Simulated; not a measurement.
**Molecular dynamics of C2H6AlBSi**

input.yaml

```yaml
crystal:
  periodic: [false, false, false]
  atoms:
    - { symbol: B, position_ang: [0.093508, -0.018438, 2.054285] }
    - { symbol: C, position_ang: [0.202187, -1.38464, 1.474338] }
    - { symbol: C, position_ang: [0.214375, -2.036442, 0.291325] }
    - { symbol: Al, position_ang: [0.021201, -0.230985, -0.114089] }
    - { symbol: Si, position_ang: [-0.191843, 1.211292, -1.869041] }
    - { symbol: H, position_ang: [-0.939484, 0.341253, 2.490157] }
    - { symbol: H, position_ang: [1.071202, 0.537033, 2.403628] }
    - { symbol: H, position_ang: [0.310586, -3.113225, 0.083887] }
    - { symbol: H, position_ang: [-1.40169, 2.009651, -1.73294] }
    - { symbol: H, position_ang: [0.944519, 2.120281, -1.918783] }
    - { symbol: H, position_ang: [-0.259262, 0.507319, -3.142165] }
basis:
  gaussian: { orbitals: STO-3G }
hamiltonian:
  xc: pbe
md:
  timestep: 3.0
  n_steps: 40
  ensemble: nvt_nose_hoover
  temperature: 400.0
  initial_velocities: maxwell_boltzmann
  seed: 522965
  nose_hoover: { tau: 300.0, chain_length: 1 }
scf:
  lower_state_search: "off"
```

Run as:

```bash
$ dft run input.yaml --threads 1 --pin off --max-ram 2048MiB --backend cpu --events-out ev --progress --plain --runs-dir out
```

It starts from a relaxed structure.

Output, in part (one step line in 2, the closing report, with atoms numbered from 0):

```
md step     0: t =     0.00 fs  T =   400.0 K  F+E_penalty+E_count = -17103.54719727 eV  E_kin = 0.465336 eV  conserved = -17103.08186128 eV  (14 SCF iters)
md step     2: t =     6.00 fs  T =   292.0 K  F+E_penalty+E_count = -17103.31150025 eV  E_kin = 0.339661 eV  conserved = -17102.97186360 eV  (19 SCF iters)
md step     4: t =    12.00 fs  T =   244.6 K  F+E_penalty+E_count = -17103.16392835 eV  E_kin = 0.284563 eV  conserved = -17102.87948130 eV  (19 SCF iters)
md step     6: t =    18.00 fs  T =   274.2 K  F+E_penalty+E_count = -17102.93835402 eV  E_kin = 0.318949 eV  conserved = -17102.61973006 eV  (19 SCF iters)
md step     8: t =    24.00 fs  T =   347.8 K  F+E_penalty+E_count = -17102.92985375 eV  E_kin = 0.404643 eV  conserved = -17102.52586686 eV  (19 SCF iters)
md step    10: t =    30.00 fs  T =   320.0 K  F+E_penalty+E_count = -17102.82708474 eV  E_kin = 0.372274 eV  conserved = -17102.45580469 eV  (19 SCF iters)
md step    12: t =    36.00 fs  T =   316.0 K  F+E_penalty+E_count = -17102.82026174 eV  E_kin = 0.367592 eV  conserved = -17102.45412116 eV  (20 SCF iters)
md step    14: t =    42.00 fs  T =   559.9 K  F+E_penalty+E_count = -17102.19795185 eV  E_kin = 0.651331 eV  conserved = -17101.54869240 eV  (19 SCF iters)
md step    16: t =    48.00 fs  T =   774.7 K  F+E_penalty+E_count = -17103.03093928 eV  E_kin = 0.901286 eV  conserved = -17102.13246041 eV  (19 SCF iters)
md step    18: t =    54.00 fs  T = 16370.6 K  F+E_penalty+E_count = -17096.42954819 eV  E_kin = 19.044615 eV  conserved = -17077.35780067 eV  (49 SCF iters)
md step    20: t =    60.00 fs  T = 13862.9 K  F+E_penalty+E_count = -17092.89148028 eV  E_kin = 16.127269 eV  conserved = -17076.30211460 eV  (28 SCF iters)
md step    22: t =    66.00 fs  T = 44101.4 K  F+E_penalty+E_count = -17083.83272176 eV  E_kin = 51.304910 eV  conserved = -17030.48798467 eV  (30 SCF iters)
md step    24: t =    72.00 fs  T = 143252.8 K  F+E_penalty+E_count = -17083.55828229 eV  E_kin = 166.651723 eV  conserved = -16882.42739094 eV  (31 SCF iters)
md step    26: t =    78.00 fs  T = 91277.5 K  F+E_penalty+E_count = -17086.93909241 eV  E_kin = 106.186806 eV  conserved = -16882.96484562 eV  (30 SCF iters)
md step    28: t =    84.00 fs  T = 46206.9 K  F+E_penalty+E_count = -17084.64502488 eV  E_kin = 53.754347 eV  conserved = -16882.80579461 eV  (35 SCF iters)
md step    30: t =    90.00 fs  T = 22166.8 K  F+E_penalty+E_count = -17085.06173531 eV  E_kin = 25.787556 eV  conserved = -16882.85036705 eV  (27 SCF iters)
md step    32: t =    96.00 fs  T = 10610.8 K  F+E_penalty+E_count = -17086.06720559 eV  E_kin = 12.343929 eV  conserved = -16882.78511699 eV  (26 SCF iters)
md step    34: t =   102.00 fs  T =  5290.5 K  F+E_penalty+E_count = -17086.83480350 eV  E_kin = 6.154654 eV  conserved = -16882.52544091 eV  (31 SCF iters)
md step    36: t =   108.00 fs  T =  2961.7 K  F+E_penalty+E_count = -17087.43094575 eV  E_kin = 3.445473 eV  conserved = -16882.01224719 eV  (25 SCF iters)
md step    38: t =   114.00 fs  T =  3467.3 K  F+E_penalty+E_count = -17084.68382600 eV  E_kin = 4.033684 eV  conserved = -16876.01482704 eV  (38 SCF iters)
md step    40: t =   120.00 fs  T =   838.6 K  F+E_penalty+E_count = -17083.48114659 eV  E_kin = 0.975526 eV  conserved = -16876.24041006 eV  (29 SCF iters)
Total energy: -17083.48118334 eV, -627.8063538884 hartree
Atom 0 at     1.142855    -1.542632     0.563174 Å, force     0.966539     1.404244     0.927255 eV/Å
Atom 1 at     0.230061    -2.483409     1.219358 Å, force    -0.557484    -1.635878    -0.403694 eV/Å
Atom 2 at    -0.045834    -2.240483    -0.144293 Å, force    -1.381168     0.108124    -1.083351 eV/Å
Atom 3 at     0.346305    -0.075574    -0.272839 Å, force    -0.007182    -0.253322    -1.878720 eV/Å
Atom 4 at    -0.356357     1.232720    -2.115797 Å, force     0.456596    -0.046140     0.971138 eV/Å
Atom 5 at   -17.725351     7.508033     7.512830 Å, force     0.000228    -0.000035    -0.000131 eV/Å
Atom 6 at     7.436140    20.769416    35.649126 Å, force     0.000009    -0.000007    -0.000033 eV/Å
Atom 7 at    -1.231220    -3.387427    -2.007650 Å, force     0.827433     0.812166     1.499984 eV/Å
Atom 8 at    -0.578213     2.627577    -1.759693 Å, force    -0.005560    -0.028747     0.095480 eV/Å
Atom 9 at     0.751271     1.222997    -3.058383 Å, force     0.088434    -0.077825    -0.020436 eV/Å
Atom 10 at    -1.530204     0.774379    -2.808031 Å, force    -0.387845    -0.282581    -0.107494 eV/Å
Dipole moment:     0.702235    -0.607503    -2.483514 e Å
```

The run went to its last step. The conserved energy changed by up to 21000 meV per atom, so the integration failed: the time step of 3 fs is too long for the fastest motions that this run met, and the later frames carry no physical meaning.

Parted: B1–H6 1.18 → 22.05 Å, B1–H7 1.18 → 42.05 Å, C2–Al4 1.97 → 2.84 Å, C3–H8 1.10 → 2.49 Å. Joined: B1–C3 2.68 → 1.55 Å. It ends as C2H3AlBSi + H + H + H. Pairs count as bonded within 1.25 times the sum of covalent radii (0.12 Å more for H–H).

Last frame:

```xyz
11
Properties=species:S:1:pos:R:3
B 1.143 -1.543 0.563
C 0.230 -2.483 1.219
C -0.046 -2.240 -0.144
Al 0.346 -0.076 -0.273
Si -0.356 1.233 -2.116
H -17.725 7.508 7.513
H 7.436 20.769 35.649
H -1.231 -3.387 -2.008
H -0.578 2.628 -1.760
H 0.751 1.223 -3.058
H -1.530 0.774 -2.808
```

The run took 69 s on 1 thread of Arm Neoverse V1, on a shared host, peak memory 0.082 GiB.
